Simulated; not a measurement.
Results of a calculation; reference values are marked as such.
All-electron atom: a nucleus of charge 91.5 with 91 electrons in [Rn] 5f2 6d1 7s2.

Level of theory: Dirac Kohn-Sham, BLYP, spin-unpolarised, spherical densities, finite nucleus; open shells are shared between the two j in proportion to 2j + 1; Fermi nuclear charge, rms radius 5.6995 fm (a radial shooting solver on a logarithmic mesh with Libxc functionals).

Energy parts (eV):
part                       energy
total                  -753081.95
kinetic                 918367.13
electron-nucleus      -1939302.91
Hartree                 280770.61
exchange-correlation    -12916.78

Orbitals (lengths in bohr, moments of r in powers of bohr):
orbital      occ.  eigenvalue (eV)      <r^2>
1s1/2           2        -114148.1  0.0002662
2s1/2           2        -21280.60   0.003923
2p1/2           2        -20538.17   0.002703
2p3/2           4        -16812.62   0.003869
3s1/2           2        -5365.490    0.02537
3p1/2           2        -5023.212    0.02279
3p3/2           4        -4166.168    0.02892
3d3/2           4        -3614.958    0.02172
3d5/2           6        -3440.500    0.02335
4s1/2           2        -1365.537     0.1179
4p1/2           2        -1210.698     0.1176
4p3/2           4        -987.8798     0.1453
4d3/2           4        -738.7762     0.1451
4d5/2           6        -697.7235     0.1539
4f5/2           6        -370.5153     0.1485
4f7/2           8        -359.8768     0.1529
5s1/2           2        -306.0530     0.5098
5p1/2           2        -246.0750     0.5548
5p3/2           4        -193.6980     0.6862
5d3/2           4        -105.4776     0.8762
5d5/2           6         -97.7144     0.9333
6s1/2           2         -51.1064      2.461
6p1/2           2         -33.6602      3.086
6p3/2           4         -24.8822      4.016
5f5/2    0.857143          -7.8468      2.647
5f7/2     1.14286          -7.0342      2.826
7s1/2           2          -6.9780      16.58
6d3/2         0.4          -5.9867      9.846
6d5/2         0.6          -5.3988      10.94

The highest occupied level is 6d5/2 at -5.399 eV. The electron density at the nucleus is 5.974e+06 e/bohr^3.

Time and hardware: the calculation behind this took 0.27 s on one thread (processor not recorded).
